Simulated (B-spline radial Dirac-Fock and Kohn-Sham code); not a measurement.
Magnetic form factor of the 3d shell of Sg⁸³⁺

System: seaborgium as Sg⁸³⁺ in the configuration 1s2 2s2 2p6 3s2 3p6 3d5 (predicted ground configuration).

The run's input, task.json:

```json
{"items": [{
  "Z": 106,
  "q": 83,
  "cfg": [[1, 0, 2], [2, 0, 2], [2, 1, 6], [3, 0, 2], [3, 1, 6], [3, 2, 5]],
  "A": 269,
  "rrms": 5.9666,
  "do": ["scatter"],
  "s": [0.0, 0.07, 0.08, 0.1, 0.13, 0.16, 0.19, 0.24, 0.3, 0.37, 0.45, 0.56, 0.69, 0.86, 1.06, 1.32, 1.63, 2.01, 2.49, 3.09, 3.82, 4.73, 5.85],
  "pz": [0, 0.1, 0.2, 0.3, 0.4, 0.5, 0.6, 0.8, 1.0, 1.2, 1.4, 1.6, 1.8, 2.0, 2.5, 3.0, 4.0, 5.0, 7.0, 10.0, 15.0, 20.0, 30.0, 40.0, 60.0, 100.0],
  "hv_scatter": [1000, 5000, 8047.8, 10000, 30000, 100000, 200000, 500000]
}]}
```

Command: `python xray_run.py task.json out`

Method: relativistic Hartree-Fock (Dirac-Fock) wave functions, averaged over the configuration. Computed with an atomic code on a B-spline grid. ⟨j_K⟩ is the integral of the 3d radial density with the spherical Bessel function j_K(4πsr), s = sin θ/λ.

| s (Å⁻¹) | ⟨j0⟩ | ⟨j2⟩ | ⟨j4⟩ |
| --- | --- | --- | --- |
| 0 | 1.0000 | 0.0000 | 0.0000 |
| 0.07 | 0.9995 | 0.0002 | 0.0000 |
| 0.08 | 0.9994 | 0.0003 | 0.0000 |
| 0.1 | 0.9990 | 0.0004 | 0.0000 |
| 0.13 | 0.9983 | 0.0007 | 0.0000 |
| 0.16 | 0.9974 | 0.0010 | 0.0000 |
| 0.19 | 0.9963 | 0.0015 | 0.0000 |
| 0.24 | 0.9942 | 0.0023 | 0.0000 |
| 0.3 | 0.9909 | 0.0036 | 0.0000 |
| 0.37 | 0.9862 | 0.0055 | 0.0000 |
| 0.45 | 0.9797 | 0.0081 | 0.0000 |
| 0.56 | 0.9687 | 0.0124 | 0.0001 |
| 0.69 | 0.9528 | 0.0187 | 0.0001 |
| 0.86 | 0.9277 | 0.0285 | 0.0003 |
| 1.06 | 0.8922 | 0.0421 | 0.0008 |
| 1.32 | 0.8379 | 0.0624 | 0.0018 |

Radial moments of the shell: ⟨r²⟩ = 0.01377, ⟨r⁴⟩ = 0.0003179, ⟨r⁶⟩ = 1.105e-05 in powers of bohr.
